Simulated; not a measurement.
# Redistribution: C2H4ClF + C3H7I → C2H4FI + C3H7Cl

Species: C2H4ClF (1-chloro-2-fluoroethane) `FCCCl`, singlet; C3H7I (1-iodopropane) `CCCI`, singlet; C2H4FI (1-fluoro-2-iodoethane) `FCCI`, singlet; C3H7Cl (1-chloropropane) `CCCCl`, singlet. The partners trade Cl for I; both sit on C, so the bond types are kept.

Shapes, held fixed at every level: PBE0-D4/def2-TZVP. Flexible molecules stand in one conformer, not always the lowest. Programs: an electronic-structure code. Electronic energies: no zero-point or thermal term.

(1) Estimate ΔE of this reaction.

Results:

(1) The highest level, CCSD(T)/def2-TZVPP, gives ΔE = -5.2 kJ/mol; the levels span -6.3 to -4.2. The column of differences is taken from that level and isn't an error. No measured value is set beside it here. For atoms past krypton def2 sets carry core potentials with scalar relativity. Correlated rows may include outer-core shells of I, which these sets cover unevenly. Core time is wall time times threads, on shared x86 and Arm servers, and rough.

```csv
level,kind,ΔE (kJ/mol),less CCSD(T)/def2-TZVPP,core time (sum over the molecules)
HF/def2-TZVPP,Hartree–Fock,-6.3,-1.1,–
PBE-D4/def2-TZVPP,GGA,-4.3,+0.9,23 s
r2SCAN-D4/def2-TZVPP,meta-GGA,-4.6,+0.6,35 s
B3LYP-D4/def2-TZVPP,global hybrid,-4.6,+0.6,32 s
PBE0-D4/def2-TZVPP,global hybrid,-4.2,+1.0,23 s
wB97X-V/def2-TZVPP,range-separated hybrid,-5.3,-0.1,50 s
CCSD/def2-TZVPP,coupled cluster or CI,-5.4,-0.2,–
CCSD(T)/def2-TZVPP,coupled cluster or CI,-5.2,0.0,13 min
```

Time and hardware: 28 timed runs behind this (inputs of 8 to 11 atoms) took 0.75 s to 7.6 min of wall time each (median 5 s), on 1 to 4 threads of various Arm Neoverse and Intel Xeon processors (where recorded). Some hosts were shared with other jobs. The program was a development build.
